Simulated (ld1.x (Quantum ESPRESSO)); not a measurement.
# Logarithmic derivatives: I, PAW

* Element: iodine
* Generator: ld1.x (Quantum ESPRESSO) 7.5
* Type: PAW
* Functional: PBEsol
* Relativity: fully relativistic
* Frozen core: [Kr] 4d10
* Valence charge: 7
* Reference configuration: 5s2 5p5
* Partial waves: 5s (bound): rcut 1.45, rcutus 1.70 bohr; 5s channel at -0.3 Ry: rcut 1.45, rcutus 1.70 bohr; 5p (bound): rcut 1.75, rcutus 1.95 bohr; 5p channel at 0.25 Ry: rcut 1.75, rcutus 1.95 bohr
* Local potential: all-electron potential smoothed inside 1.40 bohr (lloc = -1)
* Core correction: Bessel-smoothed model core inside 0.80 bohr
* Augmentation charge: PSQ, inside the norm-conserving radii

Open shells are filled in proportion to 2j + 1 (rel_dist='average').

The phase is arctan(r·u′/u) with u = r·R(r), unwrapped; energies in Ry, scanned from -3 to 5 Ry. A pole is an energy at which the radial function vanishes at the test radius. The pseudo phase is shifted by a multiple of π to meet the all-electron one at the reference energy, and phase errors are pseudo minus all-electron; the curves can meet again beyond the range given. Levels narrower than the energy grid can be missing from the lists of poles.

Task: For each channel, where are the poles, and over which energies does the pseudopotential scatter like the atom?

Result:

```
channel  radius (bohr)  reference energy (Ry)  poles, all-electron  poles, pseudo  unbroken range about the reference energy with phases within 0.05 rad  phase error 1 Ry above the reference energy (rad)
      s           2.14                  -1.28                 1.05           1.05                                                        the whole range                                             -0.000
   p1/2           2.14                  -0.57                 2.56     2.53, 3.83                                                              below 3.5                                             -0.000
   p3/2           2.14                  -0.50                 2.95     2.36, 3.07                                                              below 2.4                                             -0.000
```

The ghost test of this file was not conclusive.

Phases in the p1/2 channel:

```csv
E (Ry),all-electron,pseudo
-3.00,1.198,1.198
-2.76,1.169,1.169
-2.52,1.134,1.133
-2.28,1.089,1.089
-2.04,1.031,1.031
-1.80,0.954,0.954
-1.56,0.847,0.847
-1.32,0.693,0.692
-1.08,0.463,0.463
-0.84,0.133,0.133
-0.60,-0.265,-0.265
-0.36,-0.629,-0.629
-0.12,-0.896,-0.896
0.12,-1.076,-1.076
0.36,-1.199,-1.199
0.60,-1.287,-1.287
0.84,-1.352,-1.352
1.08,-1.403,-1.403
1.32,-1.443,-1.443
1.56,-1.476,-1.476
1.80,-1.504,-1.504
2.04,-1.527,-1.528
2.28,-1.549,-1.550
2.52,-1.567,-1.570
2.76,-1.585,-1.589
3.00,-1.601,-1.608
3.24,-1.616,-1.629
3.48,-1.631,-1.666
3.72,-1.645,-4.390
3.96,-1.659,-4.755
4.20,-1.673,-4.785
4.44,-1.688,-4.804
4.68,-1.702,-4.821
4.92,-1.718,-4.837
```

Cost: the calculation behind this took 1.7 s of wall time on one thread (processor not recorded).
